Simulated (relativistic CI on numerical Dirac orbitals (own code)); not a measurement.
## What each ingredient does to the levels of Ts XLVIII

Base calculation: Dirac-Coulomb-Breit CI, KLI orbitals optimised for each configuration, QED by a radiative potential, unscaled Slater integrals.

CI space (outside the closed core [Kr] 4d10 4f14): 5s2 5p6 5d2, 5s2 5p6 5d 5f, 5s2 5p5 5d3, 5s2 5p6 5d 5g, 5s2 5p6 5d 6s, 5s2 5p5 5d2 5f, 5s 5p6 5d3, 5s2 5p6 5f 6s, 5s2 5p5 5d2 5g, 5s2 5p6 5d 6p, 5s2 5p6 5f 5g, 5s 5p6 5d2 5f, 5s2 5p6 5f2, 5s2 5p5 5f3, 5s2 5p6 6s2, 5s2 5p5 5f 6s2. Double excitations out of closed p, d and f shells are left out; levels of such configurations are missing from the list, as are those of other unlisted configurations, and high levels can miss mixing partners. These lack a partner that the ground configuration has and come out too high: 5s2 5p5 5d2 5g, 5s 5p6 5d2 5f.

Variants: (1) Breit term removed; (2) one mean potential for all configurations. Shifts of the energy above 5s2 5p6 5d2 3F_2, in cm⁻¹, for the lowest level and the first level of each name with at least 55 % of one term (blank where a level changes its place among those of its configuration and J or its character, or is not in the variant):

```json
{"Level": "5s2 5p6 5d2 3F_2", "Base": "0", "Δ(1)": "0", "Δ(2)": "0"}
{"Level": "5s2 5p6 5d2 3P_0", "Base": "67390", "Δ(1)": "-437", "Δ(2)": "-3"}
{"Level": "5s2 5p6 5d2 3F_3", "Base": "424049", "Δ(1)": "+6214", "Δ(2)": "-41"}
{"Level": "5s2 5p6 5d2 3P_1", "Base": "463703", "Δ(1)": "+5764", "Δ(2)": "-39"}
{"Level": "5s2 5p6 5d2 1G_4", "Base": "465712", "Δ(1)": "+6589", "Δ(2)": "-41"}
{"Level": "5s2 5p6 5d2 3F_4", "Base": "871648", "Δ(1)": "+12471", "Δ(2)": "-81"}
{"Level": "5s2 5p6 5d2 1S_0", "Base": "966515", "Δ(1)": "+11570", "Δ(2)": "-79"}
{"Level": "5s2 5p6 5d 5f 3H°_4", "Base": "2286229", "Δ(1)": "+11046", "Δ(2)": "-1679"}
{"Level": "5s2 5p5 5d3 3P°_1", "Base": "2362787", "Δ(1)": "+15675", "Δ(2)": "-2287"}
{"Level": "5s2 5p5 5d3 3I°_7", "Base": "2369302", "Δ(1)": "+17307", "Δ(2)": "-2288"}
```

At this charge energies of transitions that change n are usually good to better than 1 %, and those within a shell (Δn = 0) to a few per cent.

Ionisation energy from the two ground configurations alone: base 1912.82 eV; Breit term removed 1914.77 eV.

LS names give the leading component of a level, which can be under half, so a name can repeat, a term be missing and a line seem to break the LS rules.

Cost: 3 timed runs behind this took 0.99 to 1.8 s of wall time each, on one thread of Arm Neoverse V2. The hosts were shared with other jobs, which can slow a run.
